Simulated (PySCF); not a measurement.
Predicted microwave data (PBE0/pcSseg-1 in PySCF (dipole) on a GFN2-xTB geometry, gas phase) for one isomer of C2H14SSi4:

```
Rotational constants : A = 2665, B = 291.0, C = 273.7 MHz
Dipole components    : |μa| = 0.13 D, |μb| = 0.62 D, |μc| = 0.59 D
Inertial defect      : -80.04 u·Å²
κ                    : -0.99
```

**Question.** Which candidate fits, each taken in the one conformer that was computed?
A. `[CH3:1][CH2:2][S:3][SiH2:4][SiH2:5][SiH2:6][SiH3:7]` with C1–C2–S3–Si4 67°, C2–S3–Si4–Si5 -84°, S3–Si4–Si5–Si6 -15°, Si4–Si5–Si6–Si7 -128°
B. `[SiH3:1][CH2:2][S:3][SiH2:4][CH:5]([SiH3:6])[SiH3:7]` with Si1–C2–S3–Si4 -174°, C2–S3–Si4–C5 -179°, S3–Si4–C5–Si6 -168°
C. `[SiH3:1][CH2:2][C@H:3]([SiH3:4])[SiH2:5][S:6][SiH3:7]` with Si1–C2–C3–Si4 -163°, C2–C3–Si5–S6 -177°, C3–Si5–S6–Si7 179°
D. `[CH3:1][Si@H:2]([SiH3:3])[CH2:4][SiH2:5][S:6][SiH3:7]` with C1–Si2–C4–Si5 -179°, Si2–C4–Si5–S6 54°, C4–Si5–S6–Si7 55°
E. `[SiH3:1][CH2:2][CH2:3][S:4][SiH2:5][SiH2:6][SiH3:7]` with Si1–C2–C3–S4 -178°, C2–C3–S4–Si5 -175°, C3–S4–Si5–Si6 -175°, S4–Si5–Si6–Si7 58°

**Answer.** E. It is [SiH3]CCS[SiH2][SiH2][SiH3], a near-prolate asymmetric top, point group C1. The candidates at the same level (rigid rotor, commonest isotopes):

```
                           SMILES  A (MHz)  B (MHz)  C (MHz)  μa (D)  μb (D)  μc (D)  Δ (u·Å²)  point group                        rotor
      [SiH3]CCS[SiH2][SiH2][SiH3]     2665    291.0    273.7    0.13    0.62    0.59    -80.04           C1  near-prolate asymmetric top
    [SiH3]CS[SiH2]C([SiH3])[SiH3]     2349    372.4    334.6    0.06    1.00    0.42    -61.92           C1  near-prolate asymmetric top
      CCS[SiH2][SiH2][SiH2][SiH3]     1564    441.7    406.0    0.09    0.37    1.62   -222.44           C1  near-prolate asymmetric top
[SiH3]C[C@H]([SiH3])[SiH2]S[SiH3]     1395    489.0    382.6    0.55    0.77    0.79    -74.96           C1               asymmetric top
    C[Si@H]([SiH3])C[SiH2]S[SiH3]     1402    524.0    461.8    0.64    1.99    1.57   -230.50           C1               asymmetric top
```

`[SiH3]C[C@H]([SiH3])[SiH2]S[SiH3]` has B 68 % too high; `CCS[SiH2][SiH2][SiH2][SiH3]` has B 52 % too high; `[SiH3]CS[SiH2]C([SiH3])[SiH3]` has B 28 % too high; `C[Si@H]([SiH3])C[SiH2]S[SiH3]` has B 80 % too high. No structure here is proved a minimum.

Cost: 5 timed runs behind this (PBE0/pcSseg-1 NMR shielding; inputs of 21 atoms) needed 45 s to 1.7 min of wall time each (median 58 s), on one thread of Arm Neoverse N1 or Arm Neoverse V2. The hosts were shared with other jobs.
